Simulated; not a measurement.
Species: Pb11+. Configuration: [Kr] 4d10 4f14 5s2 5p5 5d4 (not the ground configuration).

Method: non-relativistic Kohn-Sham, PBE, spin-polarised, spherical densities, point nucleus; open shells are filled with parallel spins first (spin-orbit coupling, left out, can overturn this in heavy ions); relativity is left out, which matters for an element this heavy; computed with a radial shooting solver on a logarithmic mesh with Libxc functionals.

Energy parts (hartree):
total: -19490.1948
kinetic: 19486.0716
electron-nucleus: -45873.5182
Hartree: 7253.0920
exchange-correlation: -355.8402

Orbitals (lengths in bohr, moments of r in powers of bohr; <r^-3> diverges for s and p1/2; r(max) is where P^2 peaks):
| orbital | occ. | eigenvalue (hartree) | r(max) | <r^-3> | <r> |
|---|---|---|---|---|---|
| 1s up | 1 | -2910.322 | 0.01225 | - | 0.01846 |
| 1s down | 1 | -2910.316 | 0.01225 | - | 0.01846 |
| 2s up | 1 | -496.3646 | 0.06651 | - | 0.07762 |
| 2s down | 1 | -496.3363 | 0.06651 | - | 0.07761 |
| 2p up | 3 | -478.2637 | 0.05156 | 19610 | 0.06555 |
| 2p down | 3 | -478.2392 | 0.05156 | 19610 | 0.06555 |
| 3s up | 1 | -123.7505 | 0.1812 | - | 0.1952 |
| 3s down | 1 | -123.7364 | 0.1812 | - | 0.1952 |
| 3p up | 3 | -115.1405 | 0.1703 | 4314 | 0.1857 |
| 3p down | 3 | -115.1253 | 0.1703 | 4314 | 0.1857 |
| 3d up | 5 | -99.07995 | 0.1335 | 773.2 | 0.1618 |
| 3d down | 5 | -99.05840 | 0.1335 | 773.1 | 0.1618 |
| 4s up | 1 | -32.88207 | 0.4018 | - | 0.4261 |
| 4s down | 1 | -32.85601 | 0.4019 | - | 0.4260 |
| 4p up | 3 | -29.09984 | 0.4002 | 1043 | 0.4287 |
| 4p down | 3 | -29.07149 | 0.4003 | 1042 | 0.4285 |
| 4d up | 5 | -22.11845 | 0.3910 | 167.0 | 0.4325 |
| 4d down | 5 | -22.08451 | 0.3911 | 167.1 | 0.4321 |
| 4f up | 7 | -12.65201 | 0.3442 | 38.48 | 0.4402 |
| 4f down | 7 | -12.61081 | 0.3442 | 38.65 | 0.4386 |
| 5s up | 1 | -10.90964 | 0.8591 | - | 0.9066 |
| 5s down | 1 | -10.69585 | 0.8549 | - | 0.9039 |
| 5p up | 3 | -9.55518 | 0.8949 | 226.1 | 0.9518 |
| 5p down | 2 | -9.33561 | 0.8906 | 229.1 | 0.9503 |
| 5d up | 4 | -7.22923 | 0.9854 | 30.62 | 1.067 |
| 5d down | 0 | -7.00869 | 0.9826 | 30.62 | 1.071 |

The highest occupied level is 5d up at -196.72 eV. The density falls to 0.001 e/bohr^3 at r = 2.31 bohr. The electron density at the nucleus is 3.963e+05 e/bohr^3. Summed over all electrons, <r^2> = 19.68 bohr^2, which gives a Langevin (diamagnetic) susceptibility term of -15.6 x 10^-6 cm^3/mol. Spin moment in Bohr magnetons: 5. Virial ratio -V/T = 2.00021.

The calculation behind this took 0.3 s on one thread (processor not recorded).
